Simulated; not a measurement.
Results of a calculation; reference values are marked as such.
He+, 1 electrons, occupied as 1s1 (the NIST ground configuration).

Code: a radial shooting solver on a logarithmic mesh with Libxc functionals. Model: scalar-relativistic Kohn-Sham, PBE, spin-polarised, spherical densities, point nucleus; open shells are filled with parallel spins first.

Energy parts (hartree):
part                    energy
total                 -1.99388
kinetic                1.98819
electron-nucleus      -3.98760
Hartree                0.61904
exchange-correlation  -0.61351

Orbitals (lengths in bohr, moments of r in powers of bohr; r(max) is where P^2 peaks):
| orbital | occ. | eigenvalue (hartree) | r(max) | <r> | <r^2> |
|---|---|---|---|---|---|
| 1s up | 1 | -1.54496 | 0.4957 | 0.7605 | 0.7793 |

The highest occupied level is 1s up at -42.041 eV. Spin moment in Bohr magnetons: 1. For comparison, the ionisation energy in NIST's Atomic Spectra Database is 54.418 eV (theoretical). In exact Kohn-Sham theory the highest level is minus the ionisation energy, but local and semilocal functionals leave it too shallow, through self-interaction and a potential that decays too fast; potentials with the right tail come closer.

The run behind this took 0.06 s of wall time on one thread (processor not recorded).
